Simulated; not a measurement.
Cost and difference from CCSD(T) for MgHF (multiplicity 1, 69 basis functions): one start relaxed (with any descent from a saddle) and its vibrations computed at each level with the program in def2-TZVP; correlated levels with the program's default frozen cores. Costs are ratios of processor time on one shared machine, given to one figure, and levels within a factor of 2 count as equal; they include the program's searches for a lower electronic state, finite-difference vibrations and, for the cheapest levels, a share of start-up time. The cheapest run took about 5 core-seconds; the ratios of the correlated levels grow steeply with the size of the molecule.

End geometry at CCSD(T) (restricted):

```xyz
3

Mg     0.0247     0.0000    -0.0014
H      1.7050     0.0000    -0.0938
F     -1.7298     0.0000     0.0951
```
Charge 0, spin multiplicity 1.

```json
[
 {"level": "HF", "relative cost": "1", "geometry steps": "7", "largest bond-length difference (Å)": "0.019", "mean absolute wavenumber difference, modes matched by rank (cm⁻¹)": "25"},
 {"level": "MP2", "relative cost": "4", "geometry steps": "8", "largest bond-length difference (Å)": "0.005", "mean absolute wavenumber difference, modes matched by rank (cm⁻¹)": "13"},
 {"level": "r2SCAN0", "relative cost": "6", "geometry steps": "8", "largest bond-length difference (Å)": "0.011", "mean absolute wavenumber difference, modes matched by rank (cm⁻¹)": "10"},
 {"level": "CCSD(T)", "relative cost": "50", "geometry steps": "8", "largest bond-length difference (Å)": "zero by definition", "mean absolute wavenumber difference, modes matched by rank (cm⁻¹)": "zero by definition"}
]
```

CCSD(T) costs about 50 times the cheapest level here. Below it, the mean wavenumber difference runs from 10 cm⁻¹ (r2SCAN0) to 25 cm⁻¹ (HF).

CCSD(T) is a level with limits of its own, so these are differences from it and not errors.

MP2, CCSD(T): Frozen core orbitals: 2, fewer than the noble-gas cores hold.
